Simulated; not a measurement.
The numbers below are computed, except where a source is named.
Task: Code: a radial shooting solver on a logarithmic mesh with Libxc functionals. Model: scalar-relativistic Kohn-Sham, LB94 model potential, spin-polarised, spherical densities, finite nucleus; open shells are filled with parallel spins first (spin-orbit coupling, left out, can overturn this in heavy ions); Fermi nuclear charge, rms radius of each element as measured or else 0.836 A^(1/3) + 0.57 fm. Response by self-consistent Sternheimer equations with the Hartree and adiabatic LDA kernel, the relativistic mass of each level held fixed and spin-orbit coupling left out. For heavy and open-shell atoms this level of theory can miss by tens of per cent. Rank Np6+, Np5+, Np4+, Np, Np2+, Np+, Np3+ (NIST ground configurations) by static dipole polarisability, largest first.

Result: Np 108.1, Np+ 54.45, Np2+ 17.35, Np3+ 10.20, Np4+ 7.426, Np5+ 5.895, Np6+ 4.897 bohr^3.

Time and hardware: 7 timed runs behind this took 1.5 to 1.9 s of wall time each (median 1.6 s), on one thread (processor not recorded).
